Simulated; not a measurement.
A nudged elastic band was laid between two geometries of CH$_{5}$AlSe (8 atoms, charge 0, multiplicity 1).

Computed with an electronic-structure code, RKS PBE-D4/def2-SVP.

| Item | Value |
| --- | --- |
| movable images | 9 |
| climbing image | yes |
| spring | 5.0 eV/Å² |
| optimiser | quadratic models (default) |
| start path | IDPP |
| force threshold | 0.03 eV/Å |
| iteration limit | 60 |
| end points | relaxed |

Image 0:

```xyz
8
Properties=species:S:1:pos:R:3
C -0.795 1.049 -0.471
Al 0.560 -0.313 -0.084
Se 0.129 -1.848 1.624
H -0.391 2.065 -0.273
H -1.719 0.928 0.130
H -1.079 1.028 -1.545
H 1.952 -0.438 -0.863
H 1.434 -2.528 1.426
```

Image 10:

```xyz
8
Properties=species:S:1:pos:R:3
C -0.641 0.878 -0.428
Al 0.874 -0.358 -0.260
Se 0.921 -2.043 1.358
H -0.318 1.914 -0.188
H -1.492 0.626 0.236
H -1.014 0.899 -1.474
H 2.175 -0.309 -1.188
H -0.414 -1.664 1.889
```

Question: Which bonds break or form, and what moves?

Answer: No bond is made or broken. The dihedral C1–Al2–Se3–H8 goes from -180 to 0°.

Question: Give the energies along the band, and the barrier.

Answer: The forces met the threshold. The highest image is number 5 of 0 to 10, 7.5 kcal/mol above the ends, which have the same energy within 2 meV. A vibrational analysis at the climbing image gives one clearly imaginary mode, 319i cm⁻¹: a first-order saddle point.

| image | path coordinate (Å) | energy (kcal/mol) | dihedral C1–Al2–Se3–H8 (°) |
| --- | --- | --- | --- |
| 0 | 0.00 | 0.0 | -180 |
| 1 | 0.35 | 0.6 | -163 |
| 2 | 0.69 | 2.3 | -145 |
| 3 | 1.04 | 4.7 | -127 |
| 4 | 1.38 | 6.7 | -109 |
| 5 | 1.73 | 7.5 | -91 |
| 6 | 2.06 | 6.7 | -73 |
| 7 | 2.40 | 4.7 | -54 |
| 8 | 2.73 | 2.3 | -35 |
| 9 | 3.06 | 0.6 | -15 |
| 10 | 3.40 | 0.0 | 0 |

Question: What is the geometry of the highest image?

Answer: 
```xyz
8
Properties=species:S:1:pos:R:3:forces:R:3
C -0.544 1.140 -0.181 -0.01 0.00 -0.01
Al 0.428 -0.539 -0.455 0.01 0.00 0.00
Se -0.090 -2.488 0.804 0.00 0.00 0.00
H 0.159 1.988 -0.030 0.00 0.00 0.00
H -1.248 1.107 0.674 0.00 0.00 0.00
H -1.129 1.385 -1.096 0.00 0.00 0.01
H 1.587 -0.627 -1.557 0.00 0.00 0.00
H 0.929 -2.021 1.786 0.00 0.00 0.00
```

Question: What are the harmonic wavenumbers there?

Answer: 319i, 11i, 147, 332, 344, 468, 549, 637, 648, 745, 1157, 1365, 1373, 1864, 2332, 2956, 3040, 3082 cm⁻¹.

The run took 3 min on 1 thread of AMD EPYC (Zen 3) (shared host), peak memory 0.14 GiB.
